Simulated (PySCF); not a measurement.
## How methods differ on the ionisation energy of Fm⁸³⁺

Fm⁸³⁺ [Ne] 3s2 3p5 (2P) → Fm⁸⁴⁺ [Ne] 3s2 3p4 (3P), as a difference of total energies. Calculation: PySCF 2.14, in an uncontracted even-tempered set (16 s from 31 bohr⁻², ratio 2.5; 13 p from 40 bohr⁻², ratio 2.5; 4 d from 160 bohr⁻², ratio 2.7; 4 f from 240 bohr⁻², ratio 2.7); the spin-free X2C one-electron Hamiltonian (Gaussian nucleus). Correlated levels: outer shells: 1s2 frozen; virtual orbitals above 40 to 60 times the deepest correlated orbital energy dropped. The calculations carry no spin-orbit coupling.

| method | ionisation energy (eV) |
| --- | --- |
| UHF | 12478.6 |
| LDA | 12479.2 |
| PBE | 12481.4 |
| PBE0 | 12481.2 |
| r2SCAN | 12482.5 |
| PW91 | 12482.7 |
| MN15 | 12496.4 |
| MP2 (outer shells) | 12480.0 |
| SCS-MP2 (outer shells) | 12479.9 |

Spin-orbit coupling is strong in these open shells (close to jj coupling). The scalar numbers leave it out and a first-order estimate fails, so it can dominate the gap to the real levels.

Breit and QED terms and the two-electron picture change are absent.

For comparison: 12020 ± 190 eV (theoretical estimate listed by NIST; NIST Atomic Spectra Database, ionization energies).
